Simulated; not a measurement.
Reactions of C2H6F2Ge (`[CH3][GeH2][CH](F)F`).

Calculated with an electronic-structure code (gas phase, PBE0-D4/def2-TZVP geometries, no zero-point term in ΔE). CBS: MP2 limit from def2 TZ/QZ plus the TZ coupled-cluster correction, frozen cores. This one scheme is used for every species. Functionals use def2-TZVPP. Elements past krypton have def2 core potentials. For Br, Ge, I outer-core shells are correlated without core-valence functions, which leaves a few kJ/mol of doubt a bond. Scalar relativity is left out up to krypton. One conformer a species, not always the lowest.

| reaction | B2PLYP (kJ/mol) | PBE0-D4 (kJ/mol) | ωB97X-V (kJ/mol) | CCSD(T)/CBS(def2) (kJ/mol) |
| --- | --- | --- | --- | --- |
| `[CH3][GeH2][CH](F)F` + `BBr` → `[CH3][GeH2][Br]` + `BC(F)F` | -17 | -18 | -19 | -13 |
| `[CH3][GeH2][CH](F)F` + `O=CO` → `[CH3][GeH2][O]C=O` + `FCF` | -83 | -75 | -80 | -82 |
| `[CH3][GeH2][CH](F)F` + HI → `FC(F)I` + `[CH3][GeH3]` | 19 | 18 | 23 | 20 |
| `[CH3][GeH2][CH](F)F` + HBr → `[CH3][GeH2][Br]` + `FCF` | -129 | -127 | -124 | -125 |
| `[CH3][GeH2][CH](F)F` + CH₃OH → `C[O][GeH2][CH3]` + `FCF` | -71 | -62 | -67 | -68 |
| `[CH3][GeH2][CH](F)F` + `C[SiH2]O` → `C[SiH2][O][GeH2][CH3]` + `FCF` | -84 | -77 | -82 | -83 |
| `[CH3][GeH2][CH](F)F` + `OC(F)F` → `FC(F)OC(F)F` + `[CH3][GeH3]` | 12 | 9 | 8 | 15 |
| `[CH3][GeH2][CH](F)F` + `C=C(N)N` → `C=C(N)NC` + `F[CH](F)[GeH3]` | 67 | 66 | 64 | 69 |
| `[CH3][GeH2][CH](F)F` + `N=CO` → `[CH3][GeH2]/[N]=C\O` + `FCF` | -37 | -33 | -32 | -37 |
| `[CH3][GeH2][CH](F)F` + `FC1OCO1` → `CC1(F)OCO1` + `F[CH](F)[GeH3]` | 3 | 1 | -2 | 1 |

Largest T1 diagnostic: 0.016, for `O=CO`.

Wall-clock times of runs on species here (2 to 15 atoms): PBE0-D4/def2-TZVPP single point (24 runs), 0.35 to 6 s each on 2 to 4 threads, plus one NVIDIA H100 GPU for one of the runs; PBE0-D4/def2-TZVP vibrational analysis (19 runs), 3.5 s to 3.5 min each on 2 to 4 threads. They ran on various AMD EPYC, Arm Neoverse and Intel Xeon processors (where recorded). Some hosts and some GPUs were shared with other jobs. The program was a development build.
